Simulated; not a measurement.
Program: an electronic-structure code. Geometries: PBE0-D4/def2-TZVP. ΔE: electronic, gas phase. CCSD(T)/CBS is the MP2 limit (def2-TZVPP, def2-QZVPP) plus CCSD(T) − MP2 in def2-TZVPP, frozen cores. This one scheme is used for every species. Functionals use def2-TZVPP. For Ge outer-core shells are correlated without core-valence functions, which leaves a few kJ/mol of doubt a bond. Scalar relativity is left out up to krypton. Each species was taken in one conformer, which may not be the lowest.

Reaction (formal exchange of groups at a Ge–O bond): `[OH][Ge]([OH])([OH])[Cl]` + CH₄ → `[CH3][Ge]([OH])([OH])[Cl]` + H₂O

`[OH][Ge]([OH])([OH])[Cl]`:

```xyz
8

O    -0.383    0.662   -1.557
Ge    0.041   -0.009   -0.001
O    -0.271    1.181    1.239
O    -0.944   -1.420    0.298
Cl    2.118   -0.551    0.019
H    -0.170    0.078   -2.290
H     0.313    1.942    1.187
H    -0.704   -1.883    1.106
```

CH₄:

```xyz
5

C     0.000    0.000    0.000
H    -0.453   -0.034    0.990
H    -0.413    0.839   -0.559
H    -0.212   -0.929   -0.529
H     1.078    0.124    0.098
```

`[CH3][Ge]([OH])([OH])[Cl]`:

```xyz
10

C    -0.260    1.399    0.552
Ge    0.026   -0.406   -0.037
O    -1.439   -0.960   -0.836
O     1.377   -0.591   -1.161
Cl    0.489   -1.718    1.620
H    -1.154    1.438    1.173
H    -0.395    2.039   -0.320
H     0.600    1.740    1.127
H    -1.314   -1.786   -1.311
H     2.068   -1.155   -0.806
```

H₂O:

```xyz
3

O     0.267    0.099   -0.266
H     0.210    0.398    0.644
H    -0.476   -0.497   -0.379
```

```json
{"level": "PBE-D4", "ΔE (kcal/mol)": "8.3", "difference from CCSD(T)/CBS": "0.3"}
{"level": "ωB97X-V", "ΔE (kcal/mol)": "9.9", "difference from CCSD(T)/CBS": "1.9"}
{"level": "B2PLYP", "ΔE (kcal/mol)": "10.6", "difference from CCSD(T)/CBS": "2.6"}
{"level": "PBE", "ΔE (kcal/mol)": "8.7", "difference from CCSD(T)/CBS": "0.7"}
{"level": "r2SCAN", "ΔE (kcal/mol)": "10.6", "difference from CCSD(T)/CBS": "2.6"}
{"level": "MP2/def2-TZVPP", "ΔE (kcal/mol)": "9.4", "difference from CCSD(T)/CBS": "1.4"}
{"level": "SCS-MP2/def2-TZVPP", "ΔE (kcal/mol)": "10.5", "difference from CCSD(T)/CBS": "2.5"}
{"level": "HF/CBS(def2)", "ΔE (kcal/mol)": "13.3", "difference from CCSD(T)/CBS": "5.3"}
{"level": "MP2/CBS(def2)", "ΔE (kcal/mol)": "7.7", "difference from CCSD(T)/CBS": "-0.3"}
{"level": "CCSD/CBS(def2)", "ΔE (kcal/mol)": "8.1", "difference from CCSD(T)/CBS": "0.1"}
{"level": "CCSD(T)/CBS", "ΔE (kcal/mol)": "8.0", "difference from CCSD(T)/CBS": "0"}
```

Largest T1 diagnostic among the species: 0.011.

In def2-TZVPP, CCSD(T) changes the Hartree–Fock value by −3.5 kcal/mol (the triples alone add −0.1 kcal/mol) and MP2 changes it by −3.8 kcal/mol.

CCSD(T)/CBS has its own doubt, a few kJ/mol and more with outer-core shells, so smaller differences from it don't rank the levels.

Wall-clock times of runs on species here (3 to 10 atoms): PBE-D4/def2-TZVPP single point (4 runs), 0.25 to 3.2 s each on 2 to 4 threads; CCSD(T)/def2-TZVPP single point (4 runs), 0.3 s to 5.1 min each on 2 to 4 threads, plus one NVIDIA H100 GPU for one of the runs; PBE0-D4/def2-TZVPP single point (4 runs), 0.2 to 5.5 s each on 2 to 4 threads; CCSD(T)/def2-QZVPP single point (2 runs), 1.4 to 4.8 s each on 2 threads; PBE0-D4/def2-TZVP relaxation (4 runs), 0.8 to 51 s each on 2 to 4 threads, plus one NVIDIA H100 GPU for one of the runs; MP2/def2-QZVPP single point (2 runs), 2.8 to 27 s each on 2 to 4 threads, plus one NVIDIA H100 GPU for one of the runs. The processor was AMD EPYC 7R13 (where recorded). Some hosts and some GPUs were shared, and the program was a development build.
